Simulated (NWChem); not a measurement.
System: BH$_{2}$OCl$_{2}$F; SMILES of its parts FB(Cl)Cl.O

```xyz
7

B      0.2116     0.0346     0.1839
F      1.0193    -0.0035     1.2687
Cl    -0.6556     1.5834    -0.0780
Cl    -0.7633    -1.4895    -0.0799
O      1.3321    -0.0818    -1.0663
H      1.2100    -0.9752    -1.4310
H      2.2137    -0.0458    -0.6613
```
Atoms are numbered in this order, from 1.

All runs: NWChem. Pople sets run with spherical d functions. All runs use the structure optimised with PBE0/def2-SVP. Atomic charges in e: unrestrained fits to the electrostatic potential beside Mulliken populations; buried atoms are poorly determined by the fit.

For level B3LYP/def2-SVP:

```yaml
ESP B1: 0.51
Mulliken B1: 0.12
Mulliken F2: -0.13
Mulliken Cl3: -0.14
Mulliken Cl4: -0.20
ESP O5: -0.53
Mulliken O5: -0.07
```

Task: What are these values for level Hartree-Fock/6-31G*?

Result: 
- ESP B1 = 0.79
- Mulliken B1 = 0.78
- Mulliken F2 = -0.42
- Mulliken Cl3 = -0.25
- Mulliken Cl4 = -0.31
- ESP O5 = -0.65
- Mulliken O5 = -0.86
